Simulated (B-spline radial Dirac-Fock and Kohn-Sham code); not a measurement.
# The L3-M23M23 Auger spectrum of Md⁵⁶⁺

System: the Md⁵⁶⁺ ion, configuration [Kr] 4d9.

The computed values come from a B-spline atomic structure program: Dirac-Fock energy differences between relaxed states, corrected for Breit and QED terms. The two-hole levels come from diagonalising the Coulomb interaction among the jj configurations; intensities are independent-particle Coulomb rates. Kinetic energies are from the vacuum level. Correlation and solid-state effects are left out. Open outer shells are spectators and are not coupled to the holes.

```
kinetic energy (eV)  J  leading jj holes (weight)  leading LS term (weight)  intensity (%)
             4254.5  0                M2M2 (1.00)                ³P0 (0.66)            0.0
             5752.0  2                M2M3 (1.00)                ¹D2 (0.67)           33.9
             5765.7  1                M2M3 (1.00)                ³P1 (1.00)           14.8
             7219.0  0                M3M3 (1.00)                ¹S0 (0.66)           12.2
             7247.1  2                M3M3 (1.00)                ³P2 (0.67)           39.1
```

The strongest line, by its leading LS label ³P2, lies at 7247.1 eV. The mean weight of the leading component is 1.00 in jj and 0.73 in LS coupling, so jj labels describe these levels better.
